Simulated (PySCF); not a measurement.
Compound: C5H8Cl2.
SMILES with atom numbers: `[CH2:1]=[C:2]([CH3:3])[CH2:4][CH:5]([Cl:6])[Cl:7]` (hydrogens: H8, H9 on C1; H10, H11, H12 on C3; H13, H14 on C4; H15 on C5)

Computed geometry: GFN2-xTB, gas phase.

(1) What internal coordinates does the optimisation give?

## Answers

(1) 
| bond | length (Å) | order |
| --- | --- | --- |
| C1=C2 | 1.322 | double |
| C2–C3 | 1.498 | single |
| C2–C4 | 1.509 | single |
| C4–C5 | 1.520 | single |
| C5–Cl6, C5–Cl7 | 1.781 | single |
| C1–H8 | 1.076 | single |
| C1–H9 | 1.076 | single |
| C3–H10, C3–H11, C3–H12 | 1.088 | single |
| C4–H13, C4–H14 | 1.092 | single |
| C5–H15 | 1.091 | single |

Bonds in one row agree within 0.01 Å and their mean is given. Orders are formal, as drawn. A selection of angles:
| angle | degrees |
| --- | --- |
| C2–C1–H8 | 121.7 |
| C2–C1–H9 | 122.1 |
| H8–C1–H9 | 116.2 |
| C1–C2–C3 | 122.7 |
| C1–C2–C4 | 121.4 |
| C3–C2–C4 | 116.0 |
| C2–C3–H10 | 110.4 |
| C2–C3–H11 | 110.7 |
| H10–C3–H11 | 108.0 |
| H11–C3–H12 | 108.9 |
| C2–C4–C5 | 111.8 |
| C2–C4–H13 | 110.0 |
| C5–C4–H13 | 108.9 |
| C5–C4–H14 | 107.7 |
| H13–C4–H14 | 108.5 |
| C4–C5–Cl6 | 110.6 |
| C4–C5–Cl7 | 110.3 |
| C4–C5–H15 | 112.8 |
| Cl6–C5–Cl7 | 109.1 |
| Cl6–C5–H15 | 107.1 |

Torsions: C1–C2–C4–C5 -114° (anticlinal); C2–C4–C5–Cl6 60° (synclinal). The mirror-image conformer, all signs reversed, is as good.

Of the pairs four or more bonds apart, C3···H15 is among the closest relative to their van der Waals radii: 2.84 Å, 98 % of the sum of Bondi's values. The 4 C–C bonds span 1.322 Å (C1=C2, drawn double) to 1.520 Å (C4–C5, drawn single), a spread of 0.198 Å.

Point group: C1 (no symmetry element, even within 0.4 Å). Not checked by GFN2-xTB frequencies. The numbers are those of one conformer.

Run time: the PBE0/pcSseg-1 NMR shielding run behind this (15 atoms in its input) took 30 s on one thread of Intel Xeon Platinum 8259CL, with a peak memory of 0.79 GiB. The host was shared with other jobs, which can slow a run.
